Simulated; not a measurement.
Task: Predict a relaxed structure of [OsCp(C5H4CH2OH)]+ (C11H12OOs⁺), charge 1, doublet, at r2SCAN-D4/def2-SVP.

Result: 
Cartesian coordinates in Å:
```
C -0.581 -1.527 -1.814
C 0.541 -2.027 -1.082
C 1.676 -1.185 -1.319
C 1.263 -0.169 -2.248
C -0.130 -0.378 -2.550
C -0.551 0.766 1.642
C -0.705 -0.335 2.647
C 0.713 1.367 1.293
C 0.489 2.184 0.135
C -0.894 2.056 -0.242
C -1.538 1.173 0.690
O 0.098 -1.398 2.146
Os 0.094 0.088 -0.410
H -1.582 -1.958 -1.842
H 0.512 -2.859 -0.378
H 2.678 -1.318 -0.912
H 1.900 0.616 -2.659
H -0.740 0.224 -3.225
H -0.359 0.002 3.642
H -1.769 -0.620 2.726
H -0.039 -2.189 2.689
H 1.652 1.254 1.834
H 1.238 2.800 -0.365
H -1.378 2.551 -1.085
H -2.589 0.883 0.687
```
The metal has 10 neighbours: C 2.24 Å, C 2.26 Å, C 2.23 Å, C 2.19 Å, C 2.20 Å, C 2.26 Å, C 2.22 Å, C 2.20 Å, C 2.21 Å, C 2.25 Å. This is one stationary point.

In the def2 sets Os takes a core potential; there is no spin–orbit coupling.

Cost: the r2SCAN-D4/def2-SVP relaxation behind this (25 atoms in its input) took 1.8 min (wall time) on one NVIDIA H100 GPU, with 2 threads of AMD EPYC 7R13. The host and GPU were shared, and the program was a development build.
